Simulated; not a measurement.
Values are calculated unless marked as measured or tabulated.
Fr7+, configuration [Hg].

Level of theory: Dirac Kohn-Sham, PBE, spin-unpolarised, spherical densities, finite nucleus; Fermi nuclear charge, rms radius 5.6951 fm (a radial shooting solver on a logarithmic mesh with Libxc functionals).

Energy parts (hartree):
total: -24307.5702
kinetic: 28938.7443
electron-nucleus: -61783.6771
Hartree: 8967.5458
exchange-correlation: -430.1831

Orbitals (lengths in bohr, moments of r in powers of bohr; r(max) is where P^2 peaks):
orbital	occ.	eigenvalue (hartree)	r(max)	<r>	small-component weight
1s1/2	2	-3718.514	0.008954	0.01481	1.12e-01
2s1/2	2	-682.1612	0.05277	0.06149	2.61e-02
2p1/2	2	-657.1250	0.03816	0.05011	2.62e-02
2p3/2	4	-550.2259	0.04646	0.05966	2.26e-02
3s1/2	2	-170.5595	0.1486	0.1599	8.87e-03
3p1/2	2	-159.0986	0.1380	0.1506	8.83e-03
3p3/2	4	-134.8424	0.1546	0.1679	7.78e-03
3d3/2	4	-116.1566	0.1195	0.1453	7.67e-03
3d5/2	6	-111.1011	0.1239	0.1505	7.40e-03
4s1/2	2	-43.57870	0.3322	0.3500	3.14e-03
4p1/2	2	-38.48824	0.3287	0.3495	3.04e-03
4p3/2	4	-32.35027	0.3617	0.3848	2.64e-03
4d3/2	4	-24.09333	0.3508	0.3849	2.43e-03
4d5/2	6	-22.95069	0.3605	0.3958	2.33e-03
4f5/2	6	-12.15753	0.3121	0.3941	1.98e-03
4f7/2	8	-11.87707	0.3164	0.3997	1.94e-03
5s1/2	2	-11.13672	0.7047	0.7494	9.36e-04
5p1/2	2	-9.26085	0.7305	0.7869	8.47e-04
5p3/2	4	-7.93597	0.8032	0.8672	7.18e-04
5d3/2	4	-5.20118	0.8890	0.9963	5.42e-04
5d5/2	6	-5.01142	0.9141	1.025	5.15e-04
6s1/2	2	-3.76292	1.508	1.602	2.48e-04

The highest occupied level is 6s1/2 at -102.39 eV. For comparison, the ionisation energy in NIST's Atomic Spectra Database is 106 eV (theoretical). In exact Kohn-Sham theory the highest level is minus the ionisation energy, but local and semilocal functionals leave it too shallow, through self-interaction and a potential that decays too fast; potentials with the right tail come closer. The electron density at the nucleus is 4.087e+06 e/bohr^3.

The calculation behind this took 0.2 s (wall time) on one thread (processor not recorded).
